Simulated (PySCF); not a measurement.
Isomers of C6H11ClO2Si.

All values: PBE0/pcSseg-1 (PySCF) at GFN2-xTB geometries, gas phase, one conformer each.

Task: Rank by dipole moment, lowest first.
A. `[CH3:1][C:2]([CH3:3])=[C:4]([CH:5]=[O:6])[O:7][CH2:8][SiH2:9][Cl:10]` with C2–C4–C5–O6 -6°, C2–C4–O7–C8 111°, C4–O7–C8–Si9 -176°, O7–C8–Si9–Cl10 67°
B. `[CH3:1][O:2]/[C:3]([CH3:4])=[C:5](/[CH:6]=[O:7])[CH2:8][SiH2:9][Cl:10]` with C1–O2–C3–C4 13°, C3–C5–C6–O7 -177°, C3–C5–C8–Si9 51°, C5–C8–Si9–Cl10 21°
C. `[CH3:1][C:2](=[O:3])[O:4][Si@@H:5]([Cl:6])[CH2:7][CH:8]1[CH2:9][CH2:10]1` with C1–C2–O4–Si5 179°, C2–O4–Si5–Cl6 -177°, O4–Si5–C7–C8 -50°, Si5–C7–C8–C9 155°
D. `[CH3:1][C:2](=[O:3])[C@@H:4]1[CH2:5][C@@:6]1([Cl:7])[CH2:8][O:9][SiH3:10]` with C1–C2–C4–C5 179°, C5–C6–C8–O9 129°, C6–C8–O9–Si10 164°
E. `[CH3:1][CH2:2][O:3][C:4](=[O:5])/[C:6]([Cl:7])=[CH:8]/[SiH2:9][CH3:10]` with C1–C2–O3–C4 -81°, C2–O3–C4–O5 -3°, O3–C4–C6–Cl7 2°, C6–C8–Si9–C10 -177°

Result: E (0.53 D), C (1.01 D), A (1.70 D), D (4.10 D), B (5.71 D).

Task: Rank by HOMO–LUMO gap, highest first.
A. `[CH3:1][CH2:2][O:3][C:4](=[O:5])/[C:6]([Cl:7])=[CH:8]/[SiH2:9][CH3:10]` with C1–C2–O3–C4 -81°, C2–O3–C4–O5 -3°, O3–C4–C6–Cl7 2°, C6–C8–Si9–C10 -177°
B. `[CH3:1][C:2](=[O:3])[C@@H:4]1[CH2:5][C@@:6]1([Cl:7])[CH2:8][O:9][SiH3:10]` with C1–C2–C4–C5 179°, C5–C6–C8–O9 129°, C6–C8–O9–Si10 164°
C. `[CH3:1][O:2]/[C:3]([CH3:4])=[C:5](/[CH:6]=[O:7])[CH2:8][SiH2:9][Cl:10]` with C1–O2–C3–C4 13°, C3–C5–C6–O7 -177°, C3–C5–C8–Si9 51°, C5–C8–Si9–Cl10 21°
D. `[CH3:1][C:2](=[O:3])[O:4][Si@@H:5]([Cl:6])[CH2:7][CH:8]1[CH2:9][CH2:10]1` with C1–C2–O4–Si5 179°, C2–O4–Si5–Cl6 -177°, O4–Si5–C7–C8 -50°, Si5–C7–C8–C9 155°

Result: D (7.78 eV), B (6.80 eV), A (5.91 eV), C (5.53 eV).

All values together:

```
                          SMILES  μ (D)  HOMO (eV)  LUMO (eV)  lowest IAO charge (e)  highest IAO charge (e)  lowest Hirshfeld charge (e)  highest Hirshfeld charge (e)
CC(=O)[C@@H]1C[C@@]1(Cl)CO[SiH3]   4.10      -7.35      -0.55             -0.644 (O)             +0.875 (Si)                   -0.227 (O)                   +0.386 (Si)
        CC(=O)O[Si@@H](Cl)CC1CC1   1.01      -7.86      -0.08             -0.595 (O)             +1.133 (Si)                   -0.250 (O)                   +0.419 (Si)
          CC(C)=C(C=O)OC[SiH2]Cl   1.70      -7.14      -1.65             -0.428 (C)             +0.825 (Si)                   -0.219 (O)                   +0.351 (Si)
        CO/C(C)=C(/C=O)C[SiH2]Cl   5.71      -6.79      -1.27             -0.555 (C)             +0.808 (Si)                   -0.240 (O)                   +0.332 (Si)
        CCOC(=O)/C(Cl)=C/[SiH2]C   0.53      -7.71      -1.80             -0.719 (C)             +0.768 (Si)                   -0.245 (O)                   +0.334 (Si)
```

Conformers: `[CH3:1][C:2](=[O:3])[C@@H:4]1[CH2:5][C@@:6]1([Cl:7])[CH2:8][O:9][SiH3:10]` with C1–C2–C4–C5 179°, C5–C6–C8–O9 129°, C6–C8–O9–Si10 164°; `[CH3:1][C:2](=[O:3])[O:4][Si@@H:5]([Cl:6])[CH2:7][CH:8]1[CH2:9][CH2:10]1` with C1–C2–O4–Si5 179°, C2–O4–Si5–Cl6 -177°, O4–Si5–C7–C8 -50°, Si5–C7–C8–C9 155°; `[CH3:1][C:2]([CH3:3])=[C:4]([CH:5]=[O:6])[O:7][CH2:8][SiH2:9][Cl:10]` with C2–C4–C5–O6 -6°, C2–C4–O7–C8 111°, C4–O7–C8–Si9 -176°, O7–C8–Si9–Cl10 67°; `[CH3:1][O:2]/[C:3]([CH3:4])=[C:5](/[CH:6]=[O:7])[CH2:8][SiH2:9][Cl:10]` with C1–O2–C3–C4 13°, C3–C5–C6–O7 -177°, C3–C5–C8–Si9 51°, C5–C8–Si9–Cl10 21°; `[CH3:1][CH2:2][O:3][C:4](=[O:5])/[C:6]([Cl:7])=[CH:8]/[SiH2:9][CH3:10]` with C1–C2–O3–C4 -81°, C2–O3–C4–O5 -3°, O3–C4–C6–Cl7 2°, C6–C8–Si9–C10 -177°.

Run times: 5 timed runs behind this (PBE0/pcSseg-1 NMR shielding; inputs of 21 atoms) took 58 s to 2 min of wall time each (median 81 s), on one thread of various Arm Neoverse processors. The hosts were shared, so the times are rough.
